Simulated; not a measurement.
Input (PBE0/STO-3G):

Input:
```yaml
crystal:
  periodic: [false, false, false]
  atoms:
    - {symbol: C, position_ang: [-0.16622728, -1.89581337, 0.35473383]}
    - {symbol: C, position_ang: [1.13842305, -1.48841325, -0.32843155]}
    - {symbol: C, position_ang: [1.70676428, -0.11949039, 0.10430052]}
    - {symbol: C, position_ang: [1.08371086, 1.06598301, -0.54832793]}
    - {symbol: S, position_ang: [-0.49725505, 1.67013516, -0.27282151]}
    - {symbol: C, position_ang: [-1.31040105, 0.38751800, 0.72771754]}
    - {symbol: C, position_ang: [-1.38508446, -1.00655081, 0.10195587]}
    - {symbol: H, position_ang: [0.00480141, -1.95192635, 1.43620516]}
    - {symbol: H, position_ang: [-0.41642078, -2.91200626, 0.03691133]}
    - {symbol: H, position_ang: [1.00633152, -1.48775574, -1.41413029]}
    - {symbol: H, position_ang: [1.88609873, -2.25487578, -0.10336221]}
    - {symbol: H, position_ang: [2.77276968, -0.09870946, -0.13294523]}
    - {symbol: H, position_ang: [1.64107917, -0.04948582, 1.19870635]}
    - {symbol: H, position_ang: [1.64059526, 1.65113621, -1.26658725]}
    - {symbol: H, position_ang: [-0.83901886, 0.34752012, 1.71169602]}
    - {symbol: H, position_ang: [-2.31185877, 0.79586383, 0.87013873]}
    - {symbol: H, position_ang: [-1.57223595, -0.91224814, -0.97091388]}
    - {symbol: H, position_ang: [-2.25917298, -1.50907429, 0.52773592]}
basis:
  gaussian:
    orbitals: STO-3G
hamiltonian:
  xc: {name: PBE0}
magnetization: {spin_polarized: true, initial_magnetization: 1}
```

End of the output:

```
integrals: 0.02 GiB planned
687 factors; integrals over basis functions are off by at most 4.9e-5 eV
0.10 GiB of the device are held for the grids
0.18 GiB of device memory are held for the factors and their scratch space
mean field: 0.21 GiB planned
mean field evaluation 1: about -17028.6262 eV, gradient 8.5e0 eV
mean field evaluation 2: about -17028.8161 eV, gradient 8.5e0 eV
mean field evaluation 4: about -17029.2893 eV, gradient 3.9e-1 eV
mean field evaluation 8: about -17029.2576 eV, gradient 1.5e-2 eV
mean field -17029.25760190 eV, -625.8136740244 hartree, gradient 3.4e-5 eV, S^2 0.753893; 0 other end points of the search recorded, 0 dependent functions left out
reference -17029.25762285 eV, -625.8136747942 hartree; 32, 31 occupied and 18, 19 virtual orbitals, 687 factors
Total energy: -17029.25762285 eV, -625.8136747942 hartree
```

It need not be the lowest isomer of its formula.
